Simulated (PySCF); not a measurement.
**A survey of $^{31}$P NMR shifts**

Single conformer, no solvent, one averaged value for each set of equivalent atoms, non-relativistic. PBE0/pcSseg-1 with gauge-including orbitals; coordinates at the GFN2-xTB level; PySCF.

Shieldings were converted by a linear fit to measured shifts: $^{31}$P: δ = 270.09 − 0.828σ (rms 18.1 ppm, 64 shifts vs H3PO4, solution or neat liquid). Occasional misses reach two or three times the rms, and more in compound classes unlike the fitted ones.

Q: Match the shifts 103.4, -5.8, -57.4, -91.1, -112.3, -241.6 ppm to `C/C=C/p1cccc1`, `CPc1ccccc1`, `C=C(C)P`, `F/C([SiH3])=C/[SiH2]P`, `C=CC1C=CPC=C1`, `C=CC=C=PC1CC1`.

A: 103.4: C=CC=C=PC1CC1 (phosphorus bonded to 2 C); -5.8: C/C=C/p1cccc1 (ring phosphorus); -57.4: CPc1ccccc1 (phosphorus bonded to 2 C, H); -91.1: C=CC1C=CPC=C1 (phosphorus bonded to 2 C, H, in a 6-membered ring); -112.3: C=C(C)P (phosphorus bonded to C, 2 H); -241.6: F/C([SiH3])=C/[SiH2]P (phosphorus bonded to Si, 2 H).

Time and hardware: 6 timed runs behind this (PBE0/pcSseg-1 NMR shielding; inputs of 11 to 17 atoms) took 18 to 96 s of wall time each (median 55 s), on one thread of AMD EPYC 9R45 or Arm Neoverse N1 (where recorded). Some hosts were shared with other jobs.
